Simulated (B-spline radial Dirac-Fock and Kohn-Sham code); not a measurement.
Model: Dirac-Fock densities. Program: an atomic code on a B-spline grid.

**Question.** This computed X-ray form factor belongs to an atom or ion in its tabulated ground configuration. Which?

| sin θ/λ (Å⁻¹) | f₀ |
| --- | --- |
| 0.3 | 41.606 |
| 0.35 | 40.796 |
| 0.7 | 33.277 |
| 0.9 | 28.643 |
| 1 | 26.501 |
| 1.2 | 22.782 |
| 2 | 14.742 |
| 4 | 6.228 |
| 5 | 4.850 |

**Answer.** Ir³³⁺, with 44 electrons in [Kr] 4d8. f₀ tends to the number of electrons as s goes to zero, which the first rows give only roughly, and the rate of fall reflects the nuclear charge, 77.

**Question.** This computed X-ray form factor belongs to an atom or ion in its tabulated ground configuration. Which?

| sin θ/λ (Å⁻¹) | f₀ |
| --- | --- |
| 0.09 | 32.948 |
| 0.11 | 32.922 |
| 0.21 | 32.717 |
| 0.25 | 32.600 |
| 0.45 | 31.738 |
| 1.48 | 23.120 |
| 3.27 | 11.417 |
| 4.86 | 6.702 |
| 5.92 | 5.369 |

**Answer.** Pu⁶¹⁺, with 33 electrons in [Ar] 3d10 4s2 4p3. f₀ tends to the number of electrons as s goes to zero, which the first rows give only roughly, and the rate of fall reflects the nuclear charge, 94.

**Question.** This computed X-ray form factor belongs to an atom or ion in its tabulated ground configuration. Which?

| sin θ/λ (Å⁻¹) | f₀ |
| --- | --- |
| 0.2 | 5.899 |
| 0.25 | 5.843 |
| 0.35 | 5.698 |
| 0.45 | 5.513 |
| 0.6 | 5.175 |
| 0.7 | 4.920 |
| 1.8 | 2.324 |
| 2 | 2.057 |
| 3.5 | 1.253 |

**Answer.** V¹⁷⁺, with 6 electrons in [He] 2s2 2p2. f₀ tends to the number of electrons as s goes to zero, which the first rows give only roughly, and the rate of fall reflects the nuclear charge, 23.

**Question.** This computed X-ray form factor belongs to an atom or ion in its tabulated ground configuration. Which?

| sin θ/λ (Å⁻¹) | f₀ |
| --- | --- |
| 0.1 | 76.507 |
| 0.15 | 74.728 |
| 0.25 | 69.626 |
| 0.45 | 56.973 |
| 0.5 | 53.950 |
| 0.7 | 43.898 |
| 1.1 | 31.344 |
| 1.4 | 24.813 |
| 4 | 8.246 |

**Answer.** Ac¹¹⁺, with 78 electrons in [Xe] 4f14 5d10. f₀ tends to the number of electrons as s goes to zero, which the first rows give only roughly, and the rate of fall reflects the nuclear charge, 89.

**Question.** This computed X-ray form factor belongs to an atom or ion in its tabulated ground configuration. Which?

```tsv
sin θ/λ (Å⁻¹)	f₀
0.2	72.205
0.4	61.188
0.5	55.293
0.8	41.216
1	34.897
1.4	25.733
1.6	22.254
1.8	19.491
2.5	14.175
```

**Answer.** Pa¹⁴⁺, with 77 electrons in [Xe] 4f14 5d9. f₀ tends to the number of electrons as s goes to zero, which the first rows give only roughly, and the rate of fall reflects the nuclear charge, 91.
